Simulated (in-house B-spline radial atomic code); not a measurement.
Whole-atom quantities along the 43-electron series, configuration [Kr] 4d7. Breit and QED terms are first order and not part of the total energy; the density at the nucleus is averaged over the nuclear charge. Computed with a B-spline radial code for spherical atoms: Dirac-Hartree-Fock, average of the configuration, finite nuclei.

For ions that NIST doesn't list, the configuration is carried over from the isoelectronic series.

```tsv
ion	Z	E/Z² (Eh)	Σ<r²> (bohr²)	n(0)/Z³ (bohr⁻³)	Lamb diamagnetic shielding (ppm)	repulsion over attraction	Breit energy (eV)	vacuum polarisation (eV)	Dirac less non-relativistic energy (Eh)
Md58+	101	-3.2547	1.6068	11.029	14569.7	0.071699	1364.03	-384.51	-3746.68
No59+	102	-3.2708	1.5622	11.65	14840.3	0.07071	1414.58	-409.95	-3934.41
Lr60+	103	?	?	?	?	?	?	?	?
Rf61+	104	-3.3036	1.4778	12.955	15401.1	0.068756	1520.52	-466.01	-4335.03
Db62+	105	-3.3203	1.4379	13.71	15693	0.067787	1576.11	-497.19	-4549.23
Sg63+	106	?	?	?	?	?	?	?	?
Bh64+	107	-3.3547	1.3624	15.385	16301	0.065864	1692.82	-566.45	-5007.12
Hs65+	108	-3.3723	1.3266	16.346	16618.5	0.064908	1754.13	-605.07	-5252.01
Mt66+	109	?	?	?	?	?	?	?	?
Ds67+	110	-3.4083	1.2586	18.228	17278.7	0.063022	1882.72	-689.6	-5773.39
Rg68+	111	-3.4269	1.2263	19.386	17625.9	0.062078	1950.46	-737.28	-6053.04
Cn69+	112	-3.4458	1.1951	20.572	17983.4	0.061141	2020.48	-788.2	-6344.97
Fl71+	114	-3.4849	1.1357	23.236	18735	0.059272	2168.04	-902.05	-6969.91
Mc72+	115	-3.5051	1.1074	24.784	19131.7	0.058337	2245.91	-966.08	-7304.88
Lv73+	116	-3.5257	1.08	26.372	19541.3	0.057408	2326.52	-1034.54	-7654.69
Ts74+	117	-3.5469	1.0535	28.141	19967.3	0.056477	2410.23	-1108.82	-8021.49
Og75+	118	-3.5686	1.0278	30.05	20409.7	0.055546	2497.11	-1189.05	-8405.63
```

(1) Fill in the row of Lr60+.

(2) Fill in the row of Sg63+.

(3) Fill in the row of Mt66+.

(4) With what power of Z does the column «Breit energy (eV)» change over this range?

Results:

(1) E/Z² (Eh): -3.2871; Σ<r²> (bohr²): 1.5192; n(0)/Z³ (bohr⁻³): 12.25; Lamb diamagnetic shielding (ppm): 15116.8; repulsion over attraction: 0.069732; Breit energy (eV): 1466.68; vacuum polarisation (eV): -436.89; Dirac less non-relativistic energy (Eh): -4130.06.

(2) E/Z² (Eh): -3.3374; Σ<r²> (bohr²): 1.3995; n(0)/Z³ (bohr⁻³): 14.518; Lamb diamagnetic shielding (ppm): 15992.8; repulsion over attraction: 0.066823; Breit energy (eV): 1633.52; vacuum polarisation (eV): -530.61; Dirac less non-relativistic energy (Eh): -4773.11.

(3) E/Z² (Eh): -3.3901; Σ<r²> (bohr²): 1.292; n(0)/Z³ (bohr⁻³): 17.232; Lamb diamagnetic shielding (ppm): 16943.4; repulsion over attraction: 0.063964; Breit energy (eV): 1817.33; vacuum polarisation (eV): -645.72; Dirac less non-relativistic energy (Eh): -5506.72.

(4) A fit of the logarithm of its size against log Z from Z = 101 to 118 has slope 3.88.

Run times: 34 timed runs behind this took 0.04 to 1.3 s of wall time each (median 0.32 s), on one thread (processor not recorded).
